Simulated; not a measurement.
Reaction (ligand exchange at a B–S bond): `BSC(O)OC` + `CN[SiH2]N` → `BN[SiH2]NC` + `COC(O)S`

Calculated with an electronic-structure code (gas phase, PBE0-D4/def2-TZVP geometries, no zero-point term in ΔE). CCSD(T)/CBS is the MP2 limit (def2-TZVPP, def2-QZVPP) plus CCSD(T) − MP2 in def2-TZVPP, frozen cores. DFT in def2-TZVPP. B3LYP here is the variant with VWN-RPA as its local correlation; programs differ in this. Each species was taken in one conformer, which may not be the lowest.

```
             level  ΔE (kcal/mol)  difference from CCSD(T)/CBS
          B3LYP-D4           -7.5                         -0.1
            B2PLYP           -7.8                         -0.4
     HF/def2-TZVPP          -10.6                         -3.2
    MP2/def2-TZVPP           -7.4                          0.0
   CCSD/def2-TZVPP           -8.7                         -1.3
     HF/def2-QZVPP          -10.7                         -3.3
SCS-MP2/def2-QZVPP           -8.2                         -0.8
      HF/CBS(def2)          -10.7                         -3.3
     MP2/CBS(def2)           -6.9                          0.5
    CCSD/CBS(def2)           -8.2                         -0.8
       CCSD(T)/CBS           -7.4                            0
```

Largest T1 diagnostic among the species: 0.014.

From PBE to PBE0 (25 % exact exchange), in def2-TZVPP and without D4, ΔE moves by −1.0 kcal/mol. In def2-TZVPP, CCSD(T) changes the Hartree–Fock value by +2.7 kcal/mol (the triples alone add +0.8 kcal/mol) and MP2 changes it by +3.2 kcal/mol.

CCSD(T)/CBS has its own doubt, a few kJ/mol and more with outer-core shells, so smaller differences from it don't rank the levels.

Wall-clock times of runs on species here (11 to 14 atoms): PBE0-D4/def2-TZVPP single point (4 runs), 1.5 to 4 s each on 2 to 4 threads, plus one NVIDIA H100 GPU for one of the runs; PBE0-D4/def2-TZVP vibrational analysis, 99 s on 4 threads. They ran on various AMD EPYC, Arm Neoverse and Intel Xeon processors. The hosts and some GPUs were shared, so the times are rough. The program was a development build.
